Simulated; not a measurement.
Problem. Valence configurations of Es3+ (all share [Rn]). Method: scalar-relativistic Kohn-Sham, PBE, spin-polarised, spherical densities, finite nucleus; open shells are filled with parallel spins first (spin-orbit coupling, left out, can overturn this in heavy ions); Fermi nuclear charge, rms radius 5.85 fm (estimated from 0.836 A^(1/3) + 0.57 fm); computed with a radial shooting solver on a logarithmic mesh with Libxc functionals. Order these by energy: 5f9 6d1; 5f9 7p1; 5f10; 5f9 6d0.5 7p0.5; 5f8 7s1 7p1; 5f9 7s1; 5f9.5 7p0.5; 5f8 7s2.

Solution. From the lowest, in eV above it: 5f10 0.000; 5f9.5 7p0.5 8.220; 5f9 6d1 9.865; 5f9 7s1 10.016; 5f9 6d0.5 7p0.5 13.716; 5f9 7p1 17.739; 5f8 7s2 25.381; 5f8 7s1 7p1 32.473. NIST lists [Rn] 5f10 as the ground configuration; this level of theory agrees among the configurations tried. The energies are those of spherical high-spin densities, not of single terms.

Time and hardware: 8 timed runs behind this took 0.26 to 0.4 s of wall time each (median 0.27 s), on one thread (processor not recorded).
